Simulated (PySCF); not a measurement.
H8Al2N2, singlet, geometry from GFN2-xTB (such geometries of metal compounds can be far from the true shape).

The PySCF input:
```python
from pyscf import gto, scf, dft

mol = gto.Mole()
mol.atom = '''
    Al    1.399493   -0.054265   -0.082748
    Al   -1.401114    0.052967   -0.049454
    N     0.053378    1.372656    0.069067
    H     0.076608    2.174809   -0.560434
    H     0.079746    1.767903    1.014101
    H     2.233194   -0.072631    1.225117
    H     2.028186   -0.092765   -1.492921
    N    -0.051338   -1.371023    0.097289
    H    -0.089804   -2.185373   -0.515584
    H    -0.054429   -1.747634    1.050264
    H    -2.202497    0.097205    1.277850
    H    -2.064208    0.063927   -1.444270
'''
mol.basis = 'sto-3g'
mol.charge = 0
mol.spin = 0
mol.verbose = 4
mol.build()

mf = dft.RKS(mol)
mf.xc = 'r2scan'
mf.kernel()
```

Task: What is the computed dipole moment (R2SCAN/STO-3G run with PySCF)?

Result: 0.59 D

Task: Give the HOMO energy at the level R2SCAN/STO-3G.

Result: -3.91 eV

Task: What HOMO-LUMO gap does R2SCAN/STO-3G give?

Result: 11.10 eV

Task: What is the computed nuclear repulsion energy (R2SCAN/STO-3G)?

Result: 219.4091 Eh

Task: What is the computed Mulliken (on the basis functions themselves) charges in atom order (R2SCAN/STO-3G)?

Result: Al1 0.80, Al2 0.80, N3 -0.61, H4 0.18, H5 0.18, H6 -0.28, H7 -0.27, N8 -0.61, H9 0.18, H10 0.18, H11 -0.28, H12 -0.27
